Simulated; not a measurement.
Calculated with an electronic-structure code (gas phase, PBE0-D4/def2-TZVP geometries, no zero-point term in ΔE). CCSD(T)/CBS adds triple-zeta CCSD(T) − MP2 to the extrapolated MP2 energy (def2 sets, frozen cores). This one scheme is used for every species. DFT in def2-TZVPP. B3LYP here is the variant with VWN-RPA as its local correlation; programs differ in this. Scalar relativity is left out up to krypton. One conformer a species, not always the lowest.

Consider the ligand exchange at a Zn–O bond: `[SiH3][O][Zn][SH]` + HCl → `[SH][Zn][Cl]` + `O[SiH3]`.

`[SiH3][O][Zn][SH]`:

Cartesian coordinates in Å:
```
Si 1.393 -0.728 0.772
O 0.034 -0.707 -0.114
Zn -1.369 0.249 -0.586
S -3.124 1.327 -1.182
H 2.474 0.066 0.121
H 1.172 -0.154 2.133
H 1.865 -2.129 0.925
H -2.445 2.076 -2.069
```

HCl:

Z-matrix (Å, degrees):
```
Cl
H 1 1.279
```

`[SH][Zn][Cl]`:

```xyz
4

S    -0.765    1.291   -0.608
Zn    0.612   -0.180    0.150
Cl    1.976   -1.592    0.882
H    -1.823    0.481   -0.424
```

`O[SiH3]`:

```xyz
6

O     0.712   -0.813    0.689
Si   -0.067    0.255   -0.295
H     0.221   -1.188    1.420
H    -1.249   -0.366   -0.954
H     0.923    0.662   -1.318
H    -0.539    1.451    0.457
```

```
          level  ΔE (kJ/mol)  difference from CCSD(T)/CBS
       B3LYP-D4        -71.0                         -0.1
   CAM-B3LYP-D4        -69.1                          1.8
           BLYP        -70.0                          0.9
         r2SCAN        -73.7                         -2.8
        r2SCANh        -75.7                         -4.8
          BHLYP        -78.5                         -7.6
  HF/def2-TZVPP        -85.3                        -14.4
CCSD/def2-TZVPP        -66.1                          4.8
  HF/def2-QZVPP        -83.8                        -12.9
 CCSD/CBS(def2)        -72.9                         -2.0
    CCSD(T)/CBS        -70.9                            0
```

Largest T1 diagnostic among the species: 0.015.

At CCSD(T), def2-SVP lies +20.3 kJ/mol from the extrapolated value and def2-TZVPP +6.9 kJ/mol. From r2SCAN to r2SCAN0 (25 % exact exchange), in def2-TZVPP and without D4, ΔE moves by −4.7 kJ/mol.

CCSD(T)/CBS has its own doubt, a few kJ/mol, so smaller differences from it don't rank the levels.

Wall-clock times of runs on species here (2 to 8 atoms): CCSD(T)/def2-SVP single point (2 runs), 0.1 to 0.4 s each on 2 threads; PBE0-D4/def2-TZVPP single point (4 runs), 0.2 to 1.8 s each on 2 to 4 threads; CAM-B3LYP-D4/def2-TZVPP single point (4 runs), 0.25 to 2 s each on 2 to 4 threads; CCSD(T)/def2-TZVPP single point (2 runs), 0.25 to 5.5 s each on 2 threads; MP2/def2-QZVPP single point, 4.3 s on 2 threads; PBE0-D4/def2-TZVP vibrational analysis (4 runs), 1.5 to 55 s each on 2 to 4 threads. They ran on Arm Neoverse V2 or Intel Xeon 6975P-C (where recorded). Some hosts were shared, so the times are rough. The program was a development build.
